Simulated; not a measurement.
Results of a calculation; reference values are marked as such.
Rn LII, 35 electrons, occupied as [Ar] 3d10 4s2 4p5. Level of theory: scalar-relativistic Kohn-Sham, BLYP, spin-polarised, spherical densities, finite nucleus; open shells are filled with parallel spins first (spin-orbit coupling, left out, can overturn this in heavy ions); Fermi nuclear charge, rms radius 5.6915 fm (a radial shooting solver on a logarithmic mesh with Libxc functionals).

Radial electron density D(r) = 4 pi r^2 rho(r):

r (bohr)  D(r) (e/bohr)  spin D(r)
0.001511          27.25   0.000158
0.001703          31.76   0.000298
0.001921          36.87   0.000515
0.002165          42.59   0.000848
0.002442          48.93    0.00135
0.002753          55.86    0.00210
0.003079          62.82    0.00313
0.003472          70.71    0.00473
0.003914          78.90    0.00708
0.004413          87.20     0.0105
0.004976          95.34     0.0154
0.00561           103.0     0.0224
0.006326          109.8     0.0323
0.007132          115.4     0.0462
0.008042          119.4     0.0654
0.008995          121.5     0.0896
0.01014           121.8      0.124
0.01143           120.3      0.169
0.01289           117.3      0.228
0.01454           113.5      0.300
0.01639           110.0      0.388
0.01848           107.9      0.489
0.02083           108.6      0.597
0.02349           112.8      0.705
0.02628           120.3      0.790
0.02963           131.3      0.849
0.0334            143.8      0.853
0.03766           155.1      0.784
0.04246           162.2      0.636
0.04788           162.8      0.424
0.05398           156.3      0.196
0.06086           144.5     0.0284
0.06862           131.3     0.0105
0.07676           122.3      0.190
0.08654           120.2      0.596
0.09758           126.5       1.12
0.11              137.3       1.56
0.124             145.3       1.68
0.1399            143.2       1.35
0.1577            127.9      0.696
0.1778            102.6      0.105
0.2005            75.52     0.0659
0.2242            55.86      0.773
0.2528            44.07       2.15
0.285             39.31       3.56
0.3214            35.85       4.29
0.3624            29.59       4.01
0.4086            20.59       2.96
0.4606            11.66       1.74
0.5194            5.248      0.805
0.5856            1.841      0.289
0.655            0.5422     0.0868
0.7385           0.1103     0.0180
0.8327          0.01637    0.00271
0.9388         0.001679   0.000281
1.059         0.0001110  0.0000189

D(r) has 3 maxima, at r = 0.00974, 0.0456, 0.129 bohr, and minima at 0.0192, 0.0838 bohr, inside which lie 1.87, 10.85 electrons.

Run time: the calculation behind this took 0.18 s of wall time on one thread (processor not recorded).
